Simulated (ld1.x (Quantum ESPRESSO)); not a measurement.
**Pseudopotential generation for vanadium (V): TM, PBEsol, scalar-relativistic.**

V (Z = 23), norm-conserving Troullier–Martins (Kleinman–Bylander form), made with ld1.x (Quantum ESPRESSO) 7.5 (PBEsol, scalar-relativistic). Core [Ne], reference 3s2 3p6 3d3 4s1.5 4p0.5. Waves: 3s (bound): rc 1.60 bohr; 3p (bound): rc 0.30 bohr; 3d (bound): rc 2.20 bohr. Local part: the d channel. Core correction: none.

Occupied shells without a wave of their own: 4p, 4s. They enter only through the test configuration that unscreens the potential.

All-electron outer shells of the reference configuration (PBEsol, scalar-relativistic, ld1.x):

```csv
shell,level (eV),outermost node (bohr),outermost maximum (bohr)
2s,-602.59,0.09,0.26
2p,-503.49,–,0.21
3s,-70.76,0.38,0.82
3p,-44.68,0.35,0.84
3d,-5.87,–,0.90
4s,-5.15,1.17,2.72
4p,-1.78,1.30,3.59
```

(1) Is a potential produced?

## Answers

(1) No. ld1.x (Quantum ESPRESSO) 7.5 stopped with "run_pseudo: Errors in PS-KS equation": the pseudo-atom solver did not find the valence states with the expected number of nodes, which is the usual sign of a ghost state. The 3p radius of 0.30 bohr lies inside the outermost node of the all-electron wave at 0.35 bohr. Before that it printed "Warning: n=2, l=1 expected 0 nodes, found 1".

Cost: the run behind this lasted 0.98 s of wall time on one thread (processor not recorded).
